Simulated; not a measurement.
`[CH3][GeH]([CH3])[SiH3]` + `C[Si]1(Cl)CC1` → `[CH3][GeH]([SiH3])[Cl]` + `C[Si]1(C)CC1`  (redistribution)

Gas-phase electronic energies from the program, PBE0-D4/def2-TZVP geometries. CCSD(T)/CBS is the MP2 limit (def2-TZVPP, def2-QZVPP) plus CCSD(T) − MP2 in def2-TZVPP, frozen cores. Functionals use def2-TZVPP. For Ge outer-core shells are correlated without core-valence functions, which leaves a few kJ/mol of doubt a bond. Scalar relativity is left out up to krypton.

`[CH3][GeH]([CH3])[SiH3]`:

Cartesian coordinates in Å:
```
C 1.340 -1.374 -0.212
Ge -0.375 -0.434 -0.066
C -0.697 0.608 -1.695
Si -0.381 0.990 1.847
H 1.524 -1.983 0.673
H 1.336 -2.025 -1.088
H 2.156 -0.656 -0.316
H -1.504 -1.480 0.087
H -0.695 -0.050 -2.566
H -1.661 1.116 -1.645
H 0.085 1.358 -1.824
H -1.675 1.715 1.972
H 0.706 2.003 1.736
H -0.159 0.212 3.097
```

`C[Si]1(Cl)CC1`:

```xyz
12

C     0.623   -0.626   -1.662
Si    0.571    0.175    0.006
Cl    2.393    0.974    0.511
C    -0.509   -0.390    1.367
C    -0.921    0.971    0.699
H     1.356   -1.435   -1.681
H     0.889    0.099   -2.433
H    -0.361   -1.040   -1.895
H    -1.195   -1.219    1.217
H    -0.168   -0.318    2.395
H    -1.855    0.964    0.145
H    -0.824    1.847    1.333
```

`[CH3][GeH]([SiH3])[Cl]`:

```xyz
11

C     1.690   -0.576    0.362
Ge    0.320    0.723   -0.116
Si   -1.858   -0.195   -0.422
Cl    0.146    2.087    1.572
H     1.382   -1.131    1.247
H     2.626   -0.059    0.573
H     1.845   -1.274   -0.463
H     0.778    1.598   -1.299
H    -2.245   -0.939    0.804
H    -1.851   -1.132   -1.579
H    -2.832    0.896   -0.679
```

`C[Si]1(C)CC1`:

Cartesian coordinates in Å:
```
C 0.863 1.517 0.869
Si -0.027 0.050 0.141
C -1.270 -0.752 1.274
C 0.823 -0.975 -1.131
C -0.288 -0.029 -1.681
H 1.420 1.235 1.767
H 1.571 1.927 0.145
H 0.161 2.308 1.143
H -2.053 -0.046 1.565
H -0.793 -1.120 2.186
H -1.746 -1.599 0.774
H 0.614 -2.038 -1.207
H 1.837 -0.737 -1.439
H 0.056 0.779 -2.319
H -1.167 -0.521 -2.087
```

```csv
species,B2PLYP energy (Eh)
`[CH3][GeH]([CH3])[SiH3]`,-2448.19791
`C[Si]1(Cl)CC1`,-867.95835
`[CH3][GeH]([SiH3])[Cl]`,-2868.43818
`C[Si]1(C)CC1`,-447.71690
```

Problem. Work out ΔE.

Solution. ΔE = (-2868.43818) + (-447.71690) − (-2448.19791) − (-867.95835) = 0.00118 Eh = +3.1 kJ/mol. CCSD(T)/CBS gives +6.3 kJ/mol.

Largest T1 diagnostic among the species: 0.011.

In def2-TZVPP, CCSD(T) changes the Hartree–Fock value by +9.9 kJ/mol (the triples alone add +0.9 kJ/mol) and MP2 changes it by +11.8 kJ/mol.

Wall-clock times of runs on species here (11 to 15 atoms): PBE0-D4/def2-TZVPP single point (4 runs), 1.4 to 4.7 s each on 2 to 4 threads, plus one NVIDIA H100 GPU for one of the runs; PBE0-D4/def2-TZVP relaxation (4 runs), 9.5 to 33 s each on 2 to 4 threads, plus one NVIDIA H100 GPU for one of the runs; MP2/def2-QZVPP single point (4 runs), 6 to 35 s each on 2 to 4 threads, plus one NVIDIA H100 GPU for one of the runs; CCSD(T)/def2-TZVPP single point (4 runs), 4.4 s to 4 min each on 2 to 4 threads, plus one NVIDIA H100 GPU for one of the runs; PBE0-D4/def2-TZVP vibrational analysis (2 runs), 3.1 to 5.1 min each on 4 threads. They ran on various AMD EPYC and Arm Neoverse processors (where recorded). Some hosts and some GPUs were shared, so the times are rough. The program was a development build.
